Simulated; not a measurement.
Nudged elastic band run: CH₅BN₂

Input file:

```yaml
crystal:
  periodic: [false, false, false]
  atoms:
    - { symbol: B, position_ang: [-0.902378, 0.959905, -0.242614] }
    - { symbol: C, position_ang: [0.260519, 0.21102, -0.182577] }
    - { symbol: "N", position_ang: [1.551845, -0.280738, -0.091635] }
    - { symbol: "N", position_ang: [-0.951796, -0.50783, 0.39956] }
    - { symbol: H, position_ang: [-1.704804, 1.828145, -0.380637] }
    - { symbol: H, position_ang: [2.207629, 0.457702, 0.154388] }
    - { symbol: H, position_ang: [1.877059, -0.702344, -0.962367] }
    - { symbol: H, position_ang: [-1.32878, -1.31088, -0.105283] }
    - { symbol: H, position_ang: [-1.009304, -0.654989, 1.411173] }
basis:
  gaussian: { orbitals: cc-pVDZ }
hamiltonian:
  xc: pbe0
  dispersion: d4
neb:
  order_check: false
  images: 9
  f_tol: 0.05
  max_iterations: 43
  initial_path: idpp
  final_atoms:
    - { symbol: B, position_ang: [-0.70414566, 1.26541901, -0.40973243] }
    - { symbol: C, position_ang: [-0.05437105, 0.07145778, -0.02163054] }
    - { symbol: "N", position_ang: [1.35466701, -0.07036988, 0.04492266] }
    - { symbol: "N", position_ang: [-0.6951391, -1.13721019, 0.33891356] }
    - { symbol: H, position_ang: [-1.23370672, 2.2735379, -0.73693912] }
    - { symbol: H, position_ang: [1.84429233, 0.8133979, -0.0716074] }
    - { symbol: H, position_ang: [1.68741159, -0.73578077, -0.65654146] }
    - { symbol: H, position_ang: [-1.70178067, -1.1059834, 0.19922] }
    - { symbol: H, position_ang: [-0.49723772, -1.37447735, 1.31340274] }
```

Launched with:

```bash
$ dft run input.yaml --threads 1 --pin off --max-ram 2048MiB --backend cpu --events-out ev --progress --plain --runs-dir out
```

Output, in part (warnings, iteration lines, the closing report on the highest movable image, with atoms numbered from 0):

```
NEB end point (image 0): max|allowed force component| = 9.499e-3 eV/Å (the criterion of neb.relax_end_points is 1.000e-2)
NEB end point (image 10): max|allowed force component| = 7.002e-3 eV/Å (the criterion of neb.relax_end_points is 1.000e-2)
NEB iter   1: max|band force component| = 8.830e-1 eV/Å  barrier→ = 0.7790 eV  barrier← = 0.2243 eV  Δτ_max = 0.1398 Å  (285 SCF iters)
NEB iter   2: max|band force component| = 7.828e-1 eV/Å  barrier→ = 0.6782 eV  barrier← = 0.1234 eV  Δτ_max = 0.1964 Å  (259 SCF iters)
NEB iter   3: max|band force component| = 1.254e0 eV/Å  barrier→ = 0.6942 eV  barrier← = 0.1395 eV  Δτ_max = 0.1002 Å  (263 SCF iters)
NEB iter   4: max|band force component| = 3.965e-1 eV/Å  barrier→ = 0.5786 eV  barrier← = 0.0239 eV  CI = image 6  Δτ_max = 0.1135 Å  (246 SCF iters)
NEB iter   5: max|band force component| = 2.436e-1 eV/Å  barrier→ = 0.5751 eV  barrier← = 0.0204 eV  CI = image 6  Δτ_max = 0.0485 Å  (245 SCF iters)
NEB iter   6: max|band force component| = 1.636e-1 eV/Å  barrier→ = 0.5696 eV  barrier← = 0.0149 eV  CI = image 6  Δτ_max = 0.0599 Å  (232 SCF iters)
NEB iter   7: max|band force component| = 8.723e-2 eV/Å  barrier→ = 0.5648 eV  barrier← = 0.0101 eV  CI = image 6  Δτ_max = 0.0194 Å  (236 SCF iters)
NEB iter   8: max|band force component| = 3.177e-2 eV/Å  barrier→ = 0.5653 eV  barrier← = 0.0105 eV  CI = image 6  Δτ_max = 0.0000 Å  (470 SCF iters)
Total energy: -4766.76122290 eV, -175.1752439147 hartree
Atom 0 at    -0.838483     1.153124    -0.302184 Å, force    -0.008082    -0.018388     0.013754 eV/Å
Atom 1 at     0.129117     0.179727    -0.037645 Å, force     0.016935     0.000128    -0.004921 eV/Å
Atom 2 at     1.512322     0.040341     0.111665 Å, force    -0.002812     0.000541     0.010300 eV/Å
Atom 3 at    -0.615803    -1.009273     0.308192 Å, force    -0.019340     0.024346    -0.018725 eV/Å
Atom 4 at    -1.770671     1.875551    -0.417616 Å, force     0.002353     0.000315    -0.004369 eV/Å
Atom 5 at     2.013565     0.864989    -0.208721 Å, force     0.006472     0.003744    -0.004483 eV/Å
Atom 6 at     1.849563    -0.776398    -0.399583 Å, force    -0.002885    -0.001479    -0.001877 eV/Å
Atom 7 at    -1.359963    -1.259216    -0.332090 Å, force     0.000003    -0.008039    -0.006956 eV/Å
Atom 8 at    -0.919657    -1.068853     1.277991 Å, force     0.007356    -0.001169     0.017277 eV/Å
Dipole moment:    -0.061814    -0.124680    -0.103575 e Å
```

The run converged. A vibrational analysis at the climbing image gives one clearly imaginary mode, 150i cm⁻¹: a first-order saddle point. The orbitals stay closed-shell, which can raise the energy where a bond breaks towards radicals; this wasn't checked here.

Final band (atoms are numbered from 1 in the order of the input):

```csv
image,path coordinate (Å),energy (kJ/mol),B1–N4 (Å),dihedral B1–C2–N4–H8 (°)
0,0.00,0.0,1.60,110
1,0.24,0.3,1.61,111
2,0.49,1.4,1.62,111
3,0.73,5.0,1.65,109
4,0.98,22.6,1.82,97
5,1.22,48.5,2.05,74
6,1.47,54.5,2.26,49
7,1.76,54.4,2.35,35
8,2.05,53.9,2.41,24
9,2.34,53.6,2.47,14
10,2.63,53.5,2.52,6
```

Time of the run: 5.1 min on 1 thread of Intel(R) Xeon(R) Processor @ 2.70GHz, with other jobs on the host, peak memory 0.16 GiB.
